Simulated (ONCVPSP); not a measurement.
Building the ONCV potential for bismuth (Bi) (LDA (Perdew-Wang 92), scalar-relativistic).

* Element: Bi
* Generator: ONCVPSP 4.0.1
* Type: optimised norm-conserving Vanderbilt (ONCV)
* Functional: LDA (Perdew-Wang 92)
* Relativity: scalar-relativistic
* Frozen core: [Xe] 4f14 5d10
* Valence charge: 5
* Reference configuration: 6s2 6p3
* Partial waves: 6s: rc 1.45 bohr, ncon 4, nbas 9, qcut 4.4 1/bohr, 2 projectors, debl 2.7 Ha; 6p: rc 2.25 bohr, ncon 5, nbas 10, qcut 3.6 1/bohr, 2 projectors, debl 1.2 Ha
* Local potential: polynomial inside 1.00 bohr (lpopt 2, dvloc0 0 Ha)
* Core correction: none

All-electron outer shells of the reference configuration (LDA (PZ), scalar-relativistic, ld1.x):

| shell | level (eV) | outermost node (bohr) | outermost maximum (bohr) |
| --- | --- | --- | --- |
| 5p | -95.96 | 0.48 | 0.86 |
| 5d | -27.18 | 0.51 | 1.03 |
| 6s | -14.76 | 0.98 | 1.86 |
| 6p | -4.77 | 1.14 | 2.44 |

(1) Does the generator finish with these settings?

Answers

(1) No. ONCVPSP 4.0.1 stopped with "optimize: ERROR ps0norm > uunorm, code will stop": the continuity conditions at rc already need more norm inside rc than the all-electron wave has, so norm conservation cannot be met. It happened in the s channel.

Time and hardware: the ONCVPSP run behind this lasted 0.44 s of wall time on one thread (processor not recorded).
